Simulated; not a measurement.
All-electron atom: Hs2+ in [Rn] 5f14 6d5 7s1. Method: scalar-relativistic Kohn-Sham, MS2 meta-GGA, spin-polarised, spherical densities, finite nucleus; open shells are filled with parallel spins first (spin-orbit coupling, left out, can overturn this in heavy ions); meta-GGA in the generalised Kohn-Sham scheme; Fermi nuclear charge, rms radius 5.97 fm (estimated from 0.836 A^(1/3) + 0.57 fm); computed with a radial shooting solver on a logarithmic mesh with Libxc functionals.

Normalised radial functions P(r) = r R(r), r in bohr:

r         5f down  7s down
0.001006   0.0000   0.0478
0.001363   0.0000   0.0547
0.001863   0.0000   0.0612
0.002545   0.0000   0.0661
0.003476   0.0000   0.0675
0.004711   0.0000   0.0634
0.006436   0.0001   0.0503
0.008793   0.0003   0.0259
0.01192    0.0008  -0.0095
0.01628    0.0024  -0.0527
0.02224    0.0070  -0.0885
0.03014    0.0187  -0.0930
0.04118    0.0481  -0.0437
0.05626    0.1136   0.0536
0.07686    0.2395   0.1308
0.1042     0.4274   0.0888
0.1423     0.6305  -0.0814
0.1944     0.6803  -0.1821
0.2635     0.3891  -0.0180
0.36      -0.2735   0.2346
0.4918    -0.9685   0.1348
0.6665    -1.2425  -0.2488
0.9105    -1.0239  -0.3588
1.244     -0.5914   0.0558
1.699     -0.2419   0.5790
2.303     -0.0705   0.7505
3.146     -0.0125   0.5397
4.298     -0.0012   0.2307
5.825     -0.0001   0.0585
7.958     0.0000   0.0070

5f down: eigenvalue -61.701 eV, 1 radial node at r = 0.321 bohr, <r> = 0.797 bohr, 90 % of the charge inside 1.22 bohr. 7s down (empty): eigenvalue -20.938 eV, 6 radial nodes at r = 0.0111, 0.0479, 0.124, 0.269, 0.550, 1.21 bohr, <r> = 2.51 bohr, 90 % of the charge inside 3.59 bohr.

Time and hardware: the calculation behind this took 0.29 s on one thread of Arm Neoverse V2. The host was shared with other jobs, which can slow a run.
